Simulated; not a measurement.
Cm V, 92 electrons, occupied as [Rn] 5f6. Method: Dirac Kohn-Sham, PBE, spin-unpolarised, spherical densities, finite nucleus; open shells are shared between the two j in proportion to 2j + 1; Fermi nuclear charge, rms radius 5.8153 fm; computed with a radial shooting solver on a logarithmic mesh with Libxc functionals.

Normalised radial functions P(r) = r R(r) (large component), r in bohr:

r,5d5/2,6s1/2,5f5/2
0.001296,0.0000,0.0921,0.0000
0.001757,0.0001,0.1079,0.0000
0.002381,0.0002,0.1234,0.0000
0.003227,0.0005,0.1364,0.0000
0.004373,0.0012,0.1432,0.0000
0.005879,0.0028,0.1387,0.0000
0.007968,0.0063,0.1158,0.0001
0.0108,0.0140,0.0679,0.0003
0.01464,0.0301,-0.0078,0.0008
0.01983,0.0622,-0.1025,0.0022
0.02688,0.1212,-0.1871,0.0060
0.03614,0.2153,-0.2099,0.0153
0.04898,0.3483,-0.1190,0.0378
0.06638,0.4801,0.0857,0.0861
0.08997,0.5101,0.2766,0.1762
0.1219,0.3022,0.2339,0.3134
0.1639,-0.1590,-0.0982,0.4589
0.2222,-0.6430,-0.4047,0.5227
0.3011,-0.6526,-0.1939,0.3700
0.4081,0.0296,0.4012,-0.0443
0.553,0.9317,0.5483,-0.5761
0.7435,1.3011,-0.1081,-0.9444
1.008,0.9856,-0.8943,-0.9920
1.366,0.4543,-1.0173,-0.7691
1.851,0.1252,-0.5987,-0.4567
2.508,0.0186,-0.1948,-0.2010
3.373,0.0014,-0.0343,-0.0628
4.571,0.0000,-0.0024,-0.0110
6.195,0.0000,-0.0001,-0.0009

5d5/2: eigenvalue -156.61 eV, 2 radial nodes at r = 0.150, 0.404 bohr, <r> = 0.814 bohr, 90 % of the charge inside 1.18 bohr. 6s1/2: eigenvalue -94.270 eV, 5 radial nodes at r = 0.0142, 0.0592, 0.152, 0.334, 0.717 bohr, <r> = 1.33 bohr, 90 % of the charge inside 1.87 bohr. 5f5/2: eigenvalue -46.683 eV, 1 radial node at r = 0.397 bohr, <r> = 1.14 bohr, 90 % of the charge inside 1.78 bohr.

Cost: the calculation behind this took 0.23 s of wall time on one thread (processor not recorded).
